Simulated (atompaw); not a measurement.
**Ac (Z = 89): PAW (atompaw) pseudisation with PBEsol, scalar-relativistic reference atom.**

atompaw 4.2.0.5 was run on this input:

```
Ac 89
GGA-PBESOL scalarrelativistic loggrid 2001 logderivrange -5 5 251
7 7 6 5 0 0
7 0 1
7 1 0
6 2 1
5 3 0
0 0 0
c
c
c
c
c
v
v
c
c
c
c
v
v
c
c
c
v
c
v
3
3.00 2.75 2.20 2.40
n
n
y
-0.1
n
y
0.05
n
custom polynom vanderbiltortho sinc
4 -0.5 vpsmatchnc
2.30
2.70
3.00
3.00
3.00
3.00
3.00
3.00
PWSCFOUT
UPFDX 0.0125d0 UPFXMIN -7.d0 UPFZMESH 89.d0
END
```

Command:

```bash
atompaw < Ac.input > Ac.log
```

Output (summary file):

```
Completed calculations for Ac (AE)

 Exchange-correlation type: GGA, Perdew-Burke-Ernzerhof modified (PBEsol)

 Radial integration grid is logarithmic
 r0 =   7.7773785E-05 h =   6.9218669E-03   n =      2001 rmax =   8.0000000E+01

 Scalar relativistic calculation

 AEatom converged in  33 iterations
   nz     =  89.00
   delta  =       8.450953452284E-14

 All Electron Orbital energies:
  n  l      occupancy      energy
  1  0      2.0000000E+00 -7.8713708E+03
  2  0      2.0000000E+00 -1.4534795E+03
  3  0      2.0000000E+00 -3.6275975E+02
  4  0      2.0000000E+00 -9.0430042E+01
  5  0      2.0000000E+00 -1.9741458E+01
  6  0      2.0000000E+00 -3.4139763E+00
  7  0      1.0000000E+00 -6.4010513E-01
  2  1      6.0000000E+00 -1.2201689E+03
  3  1      6.0000000E+00 -2.9745810E+02
  4  1      6.0000000E+00 -6.9081146E+01
  5  1      6.0000000E+00 -1.3295799E+01
  6  1      6.0000000E+00 -1.9042688E+00
  7  1      0.0000000E+00 -3.7596664E-01
  3  2      1.0000000E+01 -2.3803704E+02
  4  2      1.0000000E+01 -4.6662527E+01
  5  2      1.0000000E+01 -6.3156163E+00
  6  2      1.0000000E+00 -5.4951867E-01
  4  3      1.4000000E+01 -2.2537263E+01
  5  3      0.0000000E+00 -4.1454972E-01

 Total energy
   Total                    :   -51394.42598378841649

 ---
 Completed calculations for Ac (SC)

 Exchange-correlation type: GGA, Perdew-Burke-Ernzerhof modified (PBEsol)

 Radial integration grid is logarithmic
 r0 =   7.7773785E-05 h =   6.9218669E-03   n =      2001 rmax =   8.0000000E+01

 Scalar relativistic calculation

 SCatom converged in   6 iterations
   nz     =  89.00
   delta  =       1.153093541869E-14

 Valence Electron Orbital energies:
  n  l      occupancy      energy
   6  0      2.0000000E+00 -3.4139763E+00
   7  0      1.0000000E+00 -6.4010513E-01
   6  1      6.0000000E+00 -1.9042688E+00
   7  1      0.0000000E+00 -3.7596665E-01
   6  2      1.0000000E+00 -5.4951866E-01
   5  3      0.0000000E+00 -4.1454971E-01

 Total energy
   Total                    :   -51394.42598386067402
   Valence                  :     -924.17944909080143

 PAW parameters:
       lmax =            3
         rc =    3.0072825035512536
        irc =         1527
   rc_shape =    2.7675769937134005
    rc_vloc =    2.2023905581523713
    rc_core =    2.4097685269025737
   Vloc: VPS match (norm-conservation) with l= 4;e=  -5.0000E-01
   Projector type: polynomial pseudization + Vanderbilt ortho.
   Sinc^2 compensation charge shape zeroed at   2.7676E+00

 Number of basis functions     8
 No.   n  nodes  l      Energy         Cp coeff         Occ
  1    6    5    0   -0.3413976E+01  0.3605420E+01  0.2000000E+01
  2    7    6    0   -0.6401051E+00  0.2159237E+02  0.1000000E+01
  3    6    4    1   -0.1904269E+01  0.1041007E+02  0.6000000E+01
  4    7    5    1   -0.3759666E+00  0.8684204E+02  0.0000000E+00
  5    6    3    2   -0.5495187E+00  0.6780431E+03  0.1000000E+01
  6  999    4    2   -0.1000000E+00  0.7938042E+02  0.0000000E+00
  7    5    1    3   -0.4145497E+00 -0.1671352E+02  0.0000000E+00
  8  999    2    3    0.5000000E-01 -0.3214645E+01  0.0000000E+00

 Eigenvalues of overlap operator (in the basis of projectors):
    1        2.44750957E-01
    2        3.99943201E-01
    3        1.34095452E+00
    4        1.51877269E+00
    5        3.13959206E+01
    6        3.80627668E+02
    7        2.14690282E+03
    8        3.49088324E+03

 Orbital leakage outside PAW augmentation regions
   orb  is_core?  %out_of_sphere
   1 0    T           0.00
   2 0    T           0.00
   3 0    T           0.00
   4 0    T           0.00
   5 0    T           0.00
   6 0    F           1.20
   7 0    F          79.59
   2 1    T           0.00
   3 1    T           0.00
   4 1    T           0.00
   5 1    T           0.00
   6 1    F           7.11
   7 1    F          93.15
   3 2    T           0.00
   4 2    T           0.00
   5 2    T           0.01
   6 2    F          49.60
   4 3    T           0.00
   5 3    F          13.29

 Summary of PAW energies
   Total valence energy     :   -924.17944686717783
   Smooth energy            :    -22.68355944457693
   One center               :   -901.49588742260084
   Smooth kinetic           :     13.94821503782681
   Vloc energy              :    -35.51156008334387
   Smooth exch-corr         :     -9.34572506984108
   One-center xc            :   -867.15055397725541
```

Note: ghost states, extra bound levels that the all-electron valence spectrum of the same l lacks: s at -173.2 eV, p at -22.3 eV. A true bound ghost makes a file unfit for plane-wave use.

The run took about 13 s on one core of a shared server CPU.
